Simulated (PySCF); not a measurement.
NMR data simulated for an unnamed compound:

¹H NMR (400 MHz, computed): δ 0.78 (s, 3H), 0.53 (s, 6H).

¹³C{¹H} NMR (computed): δ 10.9 (CH3), 4.6 (CH3).

[PySCF: geometry: GFN2-xTB; σ from GIAO-PBE0/pcSseg-1; a single conformation; no relativistic terms; no solvent; one averaged value for each set of equivalent atoms]

Shifts are taken against calculated references (same method and geometry level): TMS for ¹H (31.72 ppm) and ¹³C (186.93 ppm).

Question: Which of these does the molecule contain: a heteroaromatic ring, a nitrile, an OH group, a Si–CH3 group?

Answer: 
- A heteroaromatic ring: no.
- A nitrile: no.
- An OH group: no.
- A Si–CH3 group: yes (δC 4.6; δH 0.53 (s)).

The data belong to `InChI=1S/C3H9Cl3Si2/c1-7(2,4)8(3,5)6/h1-3H3`; they needn't prove each group on their own.

Carbon signals by region: 2 below 50 ppm.

Shifts are as computed. Against solution values, carbons near 30 ppm lie about +3 ppm off and those near 130 ppm about +5 ppm. Of 1211 compounds with measured shifts, 218 miss one by over three times the rms of a fit or turn the order of signals round; such compounds aren't used in these exercises. Multiplicities follow the n + 1 count of equivalent neighbours, as no J values were calculated; m marks all less simple cases, F and P coupling included.

The PBE0/pcSseg-1 NMR shielding run behind this (17 atoms in its input) took 43 s of wall time on one thread (processor not recorded).
